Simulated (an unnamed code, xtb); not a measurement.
One start relaxed at several levels (xtb for GFN2-xTB, else the unnamed code in def2-TZVP; the unnamed code runs unrestricted): C4H11Ge (intended: SMILES CC(C)[CH][GeH3]), torsions set: C1-C2-C4-Ge5 = 180 deg, C1-C2-C3-H10 = 120 deg.

```xyz
16

C      0.6618    -1.8612    -0.5668
C      0.5672    -0.3971    -0.0764
C      0.3321    -0.3586     1.4411
C     -0.5277     0.3221    -0.7727
Ge    -0.9923     2.1459    -0.4717
H      0.5906    -2.5539     0.2683
H     -0.1400    -2.0875    -1.2654
H      1.6061    -2.0332    -1.0739
H      1.5143     0.1126    -0.2821
H      1.1440     0.1724     1.9342
H      0.2889    -1.3704     1.8406
H     -0.6048     0.1443     1.6641
H     -1.0883    -0.2647    -1.4877
H     -2.4024     2.4111    -0.8875
H     -0.1272     3.1117    -1.2334
H     -0.8224     2.5066     0.9697
```
Charge 0, spin multiplicity 2.

Bonds are judged by distance (1.2 times the sum of covalent radii, 1.32 for bridging hydrogen, 1.5 where pieces are held stiffly; atoms across a flat four-ring of two O, N, S or halogen bridges, and doubly bridged s-block atoms, are not joined).

The multiplicity alone is fixed; the levels may sit in different spatial states.

| level | first stationary point | lowering from it (kcal/mol) | final structure | point group | C–C bonds (Å) | C–Ge bonds (Å) | C–H bonds (Å) | lowest mode (cm⁻¹) | rough cost (core-s, shared machine) |
|---|---|---|---|---|---|---|---|---|---|
| GFN2-xTB | minimum | 0.0 | same bonds | C1 | 1.482 to 1.539 | 1.906 | 1.081 to 1.097 | 22 | - |
| PBE | very flat minimum (lowest mode 16 cm⁻¹; its symmetry is not resolved) | 0.0 | same bonds | C1 | 1.498 to 1.543 | 1.932 | 1.096 to 1.105 | 16 | 2000 |
| B3LYP (VWN5) | very flat minimum (lowest mode 20 cm⁻¹; its symmetry is not resolved) | 0.0 | same bonds | C1 (close to Cs) | 1.499 to 1.541 | 1.933 | 1.088 to 1.096 | 20 | 2000 |

GFN2-xTB: Another start of this set ends 0.31 kcal/mol lower at this level (same bonds; that end against this one: another conformation, C–C–C–Ge torsions 24/99° against 102/136°; C1).
GFN2-xTB: This xTB method has no spin polarisation; the multiplicity only sets the occupations.
PBE, B3LYP (VWN5): At the end point <S²> = 0.75.
